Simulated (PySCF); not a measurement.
PySCF input for Al(H)(Me)2(OH2) (C2H9AlO), SMILES O.[CH3][AlH][CH3] (of its parts, which are bonded in the computed structure), neutral, multiplicity 1, PBE/pcSseg-1. The structure is a stationary point at ωB97X-D3(BJ)/def2-SVP. The structure was generated by enumeration; whether it is a known compound was not checked.

```python
import numpy as np
from pyscf import gto, scf, dft
from pyscf.prop.nmr import rks as nmr

mol = gto.M(
    atom='''
    Al    0.39482263   -0.26276309   -0.20461590
    H     1.79457100   -0.07860923   -0.98397828
    C     0.46535068   -0.38642075    1.77117307
    H     1.20929562    0.28734507    2.23439326
    H     0.74538706   -1.40844934    2.08450906
    H    -0.51235782   -0.18316956    2.24647684
    C    -1.07710687   -1.16439884   -1.15075253
    H    -2.04684663   -1.02587401   -0.64077726
    H    -0.90088423   -2.25410743   -1.20470157
    H    -1.19631926   -0.81418793   -2.19093926
    O    -0.11714192    1.72853515   -0.29548524
    H    -0.12684809    2.13072423    0.58513786
    H     0.50898047    2.23888482   -0.82875510
    ''',
    basis='pcSseg-1',
    charge=0,
    spin=0,
    max_memory=1600,
    verbose=3,
)
mf = dft.RKS(mol, xc='pbe')
mf.grids.level = 3
mf.conv_tol = 1e-10
mf.max_cycle = 100
mf.kernel()
n = nmr.NMR(mf)
n.verbose = 2
n.max_cycle_cphf = 60
sigma = n.kernel()
print('atom   isotropic/ppm   span/ppm')
for i, s in enumerate(sigma):
    w = np.linalg.eigvalsh((s + s.T) / 2)
    print(f'{mol.atom_symbol(i):2s}{i + 1:3d} {w.mean():14.3f} {w[2] - w[0]:11.3f}')
```

Program output:

```
converged SCF energy = -398.93517706345
atom   isotropic/ppm   span/ppm
Al  1        352.439      75.825
H   2         26.557       7.294
C   3        190.243      13.509
H   4         31.974      10.449
H   5         31.677      11.160
H   6         31.933       9.171
C   7        189.944      12.056
H   8         31.727       9.824
H   9         31.869      10.816
H  10         31.634      10.553
O  11        298.579      74.192
H  12         29.153      19.219
H  13         28.604      20.563
```

The run converged.
